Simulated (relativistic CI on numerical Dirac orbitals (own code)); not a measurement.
# Line list: Electric-dipole lines, Th LXXIV

Calculated at this level of theory: Dirac-Coulomb-Breit CI, KLI orbitals optimised for each configuration, model QED (radiative potential, 1s self-energy scaled to tabulated hydrogen-like ionisation energies), unscaled Slater integrals (own radial code, finite nucleus).

Configurations in the expansion (outside the closed core [Ne]): 3s²3p⁵, 3s²3p⁴3d, 3s3p⁶, 3s3p⁵3d, 3s3p⁴3d², 3p⁶3d, 3s²3p³3d4p, 3s²3p⁴4s, 3s3p⁴3d4s, 3p⁶4s, 3s²3p⁴4p, 3p⁶4p, 3s²3p⁴4d, 3s²3p⁴4f, 3s3p⁵4s, 3p⁵3d4p, 3s3p⁵4p, 3s3p⁵4d, 3s3p⁵4f, 3s²3p⁴5s, 3s²3p⁴5p, 3s²3p³4s4p, 3s²3p⁴5d, 3s²3p⁴5f, 3s²3p⁴5g, 3s3p⁴4s², 3s3p⁵5s, 3s3p⁵5p, 3s²3p³3d², 3s²3p²3d³, 3s3p³3d³, 3s²3p²3d²4s, 3s²3p²3d²4p, 3s²3p²3d²4d, 3p⁵3d², 3p⁴3d³, 3p⁴3d²4s, 3p⁴3d²4p, 3p⁴3d²4d, 3s²3p³3d4s, 3s3p³3d²4s, 3s²3p²3d4s², 3s²3p²3d4s4p, 3s²3p²3d4s4d, 3p⁵3d4s, 3p⁴3d4s², 3p⁴3d4s4p, 3p⁴3d4s4d, 3s²3p³4s², 3s3p³3d4s², 3s²3p²4s²4p, 3s²3p²4s²4d, 3s²3p³4p², 3s²3p²3d4p², 3s3p³3d4p², 3s²3p²4s4p², 3s²3p²4p³, 3s²3p²4p²4d. Double excitations out of closed p, d and f shells are left out; levels of such configurations are missing from the list, as are those of other unlisted configurations, and high levels can miss mixing partners. These lack a partner that the ground configuration has and come out too high: 3s²3p⁴4f, 3s3p⁵4p, 3s3p⁵4d, 3s3p⁵4f, 3s²3p⁴5s.

```tsv
λ vac (Å)	Lower	Upper	A (s⁻¹)	log gf	S velocity/length
9.4538	3s²3p³3d² ²G°7/2 [16]	3s²3p²3d³ ²F5/2 [176]	3.03e+13	0.39	0.89
9.5204	3s²3p³3d² ²H°11/2 [24]	3s²3p²3d³ ²G9/2 [274]	2.94e+13	0.60	0.89
9.5441	3s²3p⁴3d ²F7/2 [5]	3s²3p³3d² ²D°5/2 [94]	3.14e+13	0.41	0.95
9.5717	3s²3p⁴3d ⁴F9/2 [8]	3s²3p³3d² ⁴D°7/2 [145]	2.93e+13	0.51	0.95
9.5824	3s²3p⁴3d ⁴D5/2 [3]	3s²3p³3d² ⁴D°3/2 [93]	2.52e+13	0.14	0.97
9.5948	3s²3p⁴3d ²D3/2 [6]	3s²3p³3d² ²D°3/2 [97]	3.15e+13	0.24	1.01
9.6034	3s²3p⁴3d ²F7/2 [7]	3s²3p³3d² ²D°5/2 [142]	1.85e+13	0.19	0.96
9.6270	3s²3p³3d² ²H°11/2 [24]	3s²3p²3d³ ²H11/2 [268]	3.21e+13	0.73	0.97
9.6472	3s²3p⁴3d ⁴D5/2 [3]	3s²3p³3d² ²D°5/2 [89]	1.36e+13	0.06	0.97
9.6513	3s²3p⁵ ²P°3/2 [1]	3s²3p⁴3d ²P1/2 [57]	3.59e+13	0.00	1.00
9.6539	3s²3p⁴3d ²F7/2 [5]	3s²3p³3d² ²F°7/2 [90]	2.54e+13	0.45	1.00
9.6712	3s²3p⁴3d ²D5/2 [12]	3s²3p³3d² ²F°7/2 [155]	1.82e+13	0.31	1.01
9.7280	3s²3p⁴3d ²D5/2 [10]	3s²3p³3d² ²F°7/2 [148]	1.60e+13	0.26	1.02
9.7558	3s²3p⁵ ²P°3/2 [1]	3s²3p⁴3d ²P3/2 [56]	1.53e+13	-0.06	1.01
9.7742	3s²3p⁴3d ⁴F9/2 [8]	3s²3p³3d² ⁴G°11/2 [127]	1.34e+13	0.36	1.03
9.7788	3s²3p⁴3d ⁴F9/2 [8]	3s²3p³3d² ²G°9/2 [126]	1.10e+13	0.20	1.01
9.7864	3s²3p⁴3d ²F7/2 [7]	3s²3p³3d² ⁴F°9/2 [124]	1.16e+13	0.22	1.03
9.7910	3s²3p³3d² ²G°7/2 [16]	3s²3p²3d³ ²G7/2 [168]	2.28e+13	0.42	0.98
9.7929	3s²3p⁵ ²P°3/2 [1]	3s²3p⁴3d ²D5/2 [55]	1.48e+13	0.11	1.03
22.278	3s²3p⁵ ²P°3/2 [1]	3s²3p⁴3d ²D5/2 [12]	1.88e+12	-0.08	1.06
```

Terms are leading LS components. Brackets give the number of a level in order of energy, since labels repeat. The list gives strong lines, with weight on those to low levels, among the lowest 400 of 10102 levels, so that lines to higher ones, which can be the strongest, are missing. Levels whose partners in the same complex of configurations lie outside the list can be far off, and so can their lines. Rates are taken at the computed energies, electric ones in the length gauge. A velocity-to-length ratio far from 1 marks an uncertain rate.

At this charge energies of transitions that change n are usually good to better than 1 %, and those within a shell (Δn = 0) to a few per cent.

LS names give the leading component of a level, which can be under half, so a name can repeat, a term be missing and a line seem to break the LS rules.

Cost: the run behind this needed 11 s of wall time on one thread of Arm Neoverse V2. The host was shared, so the time is rough.
